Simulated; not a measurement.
All-electron atom: Sb3+ in [Kr] 4d10 5s2.

Method: scalar-relativistic Kohn-Sham, LDA (Slater exchange, Perdew-Zunger correlation), spin-polarised, spherical densities, finite nucleus; Fermi nuclear charge, rms radius 4.6802 fm; computed with a radial shooting solver on a logarithmic mesh with Libxc functionals.

Energy parts (hartree):
part                        energy
total                  -6473.96457
kinetic                 6769.05157
electron-nucleus      -15610.63812
Hartree                 2531.35743
exchange-correlation    -163.73545

Orbitals (lengths in bohr, moments of r in powers of bohr; <r^-3> diverges for s and p1/2; r(max) is where P^2 peaks):
\begin{tabular}{lrrrrrr}
orbital & occ. & eigenvalue (hartree) & <r^4> & r(max) & <r> & <r^-3> \\ \hline
1s & 2 & -1113.465 & 3.135e-06 & 0.01837 & 0.02845 & - \\
2s & 2 & -170.4044 & 0.0005414 & 0.1038 & 0.1227 & - \\
2p & 6 & -153.1923 & 0.0003894 & 0.08306 & 0.1072 & 5032 \\
3s & 2 & -34.26915 & 0.02393 & 0.3003 & 0.3311 & - \\
3p & 6 & -28.65645 & 0.02521 & 0.2937 & 0.3291 & 941.5 \\
3d & 10 & -20.06295 & 0.02257 & 0.2440 & 0.3056 & 129.8 \\
4s & 2 & -6.54509 & 0.7418 & 0.7220 & 0.7903 & - \\
4p & 6 & -4.82109 & 1.057 & 0.7615 & 0.8514 & 176.6 \\
4d & 10 & -2.31315 & 2.641 & 0.8456 & 1.021 & 17.29 \\
5s & 2 & -1.44781 & 30.04 & 1.807 & 2.013 & - \\
\end{tabular}

The highest occupied level is 5s at -39.397 eV. The density falls to 0.001 e/bohr^3 at r = 3.43 bohr. The electron density at the nucleus is 2.143e+05 e/bohr^3 (large components only). Summed over all electrons, <r^2> = 29.96 bohr^2, which gives a Langevin (diamagnetic) susceptibility term of -23.7 x 10^-6 cm^3/mol. For comparison, the ionisation energy in NIST's Atomic Spectra Database is 43.80 eV (measured). In exact Kohn-Sham theory the highest level is minus the ionisation energy, but local and semilocal functionals leave it too shallow, through self-interaction and a potential that decays too fast; potentials with the right tail come closer.

The calculation behind this took 0.14 s on one thread (processor not recorded).
